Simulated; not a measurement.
Reactions of C₂H₅NSSi, SMILES `N[SiH]1C=C1S`.

Program: an electronic-structure code. Geometries: PBE0-D4/def2-TZVP. ΔE: electronic, gas phase. CCSD(T)/CBS adds triple-zeta CCSD(T) − MP2 to the extrapolated MP2 energy (def2 sets, frozen cores). This one scheme is used for every species, atoms too. DFT in def2-TZVPP. B3LYP here is the variant with VWN-RPA as its local correlation; programs differ in this. No spin–orbit coupling; open shells (•) take unrestricted orbitals. Spin–orbit coupling would lower the free atoms: a little for C, S, Si. One conformer a species, not always the lowest.

```
                                                         reaction  CCSD(T)/CBS(def2) (kJ/mol)
                       `N[SiH]1C=C1S` + H₂ → `SC1=C[SiH2]1` + NH₃                          45
                                 `N[SiH]1C=C1S` → `N[SiH2]C1=CS1`                          70
                                  `N[SiH]1C=C1S` → `C[SiH](S)C#N`                           ?
                                 `N[SiH]1C=C1S` → `[SiH3]SC1=CN1`                           ?
                                 `N[SiH]1C=C1S` → `C1=N[SiH2]CS1`                         -97
`N[SiH]1C=C1S` + `C=C[SiH2]Cl` → `SC1=C[SiH2]1` + `C=C[SiH](N)Cl`                           ?
                      `N[SiH]1C=C1S` + H₂O → `O[SiH]1C=C1S` + NH₃                         -39
                                   `N[SiH]1C=C1S` → `C[SiH2]SC#N`                        -100
                      `N[SiH]1C=C1S` + NH₃ → `NC1=C[SiH]1N` + H₂S                          12
                     `N[SiH]1C=C1S` → 2 C• + 5 H• + N• + S• + Si•                        3677
```

(1) Fill in the missing values. (Best estimate.)

Largest T1 diagnostic: 0.015, for `C1=N[SiH2]CS1`.

Answers

(1) The calculation gave: `N[SiH]1C=C1S` → `C[SiH](S)C#N`: -176.2 kJ/mol; `N[SiH]1C=C1S` → `[SiH3]SC1=CN1`: +241.8 kJ/mol; `N[SiH]1C=C1S` + `C=C[SiH2]Cl` → `SC1=C[SiH2]1` + `C=C[SiH](N)Cl`: -2.6 kJ/mol.

Wall-clock times of runs on species here (2 to 11 atoms): PBE0-D4/def2-TZVPP single point (15 runs), 0.05 to 6 s each; PBE0-D4/def2-TZVP vibrational analysis (7 runs), 0.15 s to 4.1 min each; PBE0-D4/def2-TZVP relaxation (15 runs), 0.15 to 44 s each; CCSD(T)/def2-TZVPP single point (15 runs), 0.1 s to 2.4 min each. They ran on 2 to 4 threads of various AMD EPYC, Arm Neoverse and Intel Xeon processors (where recorded). Some hosts were shared, and the program was a development build.
